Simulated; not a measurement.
Values are calculated unless marked as measured or tabulated.
Species: Ra58+. Configuration: [Ar] 3d10 4s2 (the NIST ground configuration). Level of theory: scalar-relativistic Kohn-Sham, PBEsol, spin-unpolarised, spherical densities, finite nucleus; Fermi nuclear charge, rms radius 5.7211 fm (a radial shooting solver on a logarithmic mesh with Libxc functionals).

Unscreened Slater integrals over Kohn-Sham orbitals (eV).

integral,value
"F0(4s,4s)",79.919
"F0(4s,3d)",99.744
"G2(4s,3d)",9.8814
"F0(4s,3p)",97.946
"G1(4s,3p)",10.269
"F0(4s,3s)",98.173
"G0(4s,3s)",7.8614
"F0(3d,3d)",173.63
"F2(3d,3d)",89.164
"F4(3d,3d)",57.535
"F0(3d,3p)",162.25
"F2(3d,3p)",78.014
"G1(3d,3p)",84.562
"G3(3d,3p)",56.182
"F0(3d,3s)",163.51
"G2(3d,3s)",68.098
"F0(3p,3p)",155.74
"F2(3p,3p)",77.744
"F0(3p,3s)",156.52
"G1(3p,3s)",102.29
"F0(3s,3s)",157.63

Cost: the calculation behind this took 0.08 s on one thread (processor not recorded).
